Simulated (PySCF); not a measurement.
Isomers of C4H8FNSi2, one conformer each; single-point electronic energies without zero-point terms and without any empirical dispersion term.

All values: wB97X-D/def2-SVPD (PySCF, non-relativistic), each on one gas-phase PBE0-D3(BJ)/def2-SVP geometry that isn't relaxed in the solvent. The solvent is an IEF-PCM continuum (Bondi radii, 1.10 Å for H, scaled by 1.2). Only the electrostatic response of the medium enters.

| isomer | relative energy, gas (kcal/mol) | dipole (D) |
| --- | --- | --- |
| `C#C[Si@@H]1C[C@@H](F)[SiH2]N1` | 0.0 | 2.36 |
| `N#C[Si@@H]1[SiH2]CC[C@H]1F` | 1.7 | 3.14 |
| `[SiH2]1[SiH2][C@H](F)[C@H](C#N)C1` | 14.0 | 4.57 |
| `C[C@@H]1[SiH2][C@@H](F)[Si@H]1C#N` | 14.6 | 5.10 |

Question: How do the relative energies look in chloroform (ε = 4.711)?

Answer: 
| isomer | relative energy, solvent (kcal/mol) | E(solvent) − E(gas) (kcal/mol) | dipole in solvent (D) |
| --- | --- | --- | --- |
| `C#C[Si@@H]1C[C@@H](F)[SiH2]N1` | 0.0 | -4.2 | 2.78 |
| `N#C[Si@@H]1[SiH2]CC[C@H]1F` | 1.4 | -4.6 | 3.78 |
| `[SiH2]1[SiH2][C@H](F)[C@H](C#N)C1` | 12.5 | -5.8 | 5.52 |
| `C[C@@H]1[SiH2][C@@H](F)[Si@H]1C#N` | 13.8 | -5.0 | 6.24 |

The order is unchanged. Conformers: `[CH:1]#[C:2][Si@@H:3]1[CH2:4][C@@H:5]([F:6])[SiH2:7][NH:8]1` with C2–Si3–C4–C5 -87°, Si3–C4–C5–F6 -164°, C4–C5–Si7–N8 31°, C5–Si7–N8–Si3 -9°; `[N:1]#[C:2][Si@@H:3]1[SiH2:4][CH2:5][CH2:6][C@H:7]1[F:8]` with C2–Si3–Si4–C5 -108°, Si3–Si4–C5–C6 25°, Si4–C5–C6–C7 -52°, C5–C6–C7–F8 -61°; `[N:1]#[C:2][C@@H:3]1[CH2:4][SiH2:5][SiH2:6][C@@H:7]1[F:8]` with C2–C3–C4–Si5 -178°, C3–C4–Si5–Si6 24°, C4–Si5–Si6–C7 3°, Si5–Si6–C7–F8 86°; `[CH3:1][C@@H:2]1[SiH2:3][C@@H:4]([F:5])[Si@H:6]1[C:7]#[N:8]` with C1–C2–Si3–C4 -96°, C2–Si3–C4–F5 -148°, Si3–C4–Si6–C7 -89°, C1–C2–Si6–C4 97°. `[SiH2]1[SiH2][C@H](F)[C@H](C#N)C1` gains most from the continuum, while `C[C@@H]1[SiH2][C@@H](F)[Si@H]1C#N` has the largest gas-phase dipole. The gains span 1.6 kcal/mol, the gas-phase energies 14.6 kcal/mol.

Run times: 8 timed runs behind this (TDDFT wB97X-D/def2-SVPD; inputs of 16 atoms) needed 24 to 88 s of wall time each (median 45 s), on one thread of AMD EPYC 9R45 or Intel Xeon Platinum 8488C (where recorded). Some hosts were shared, so the times are rough.
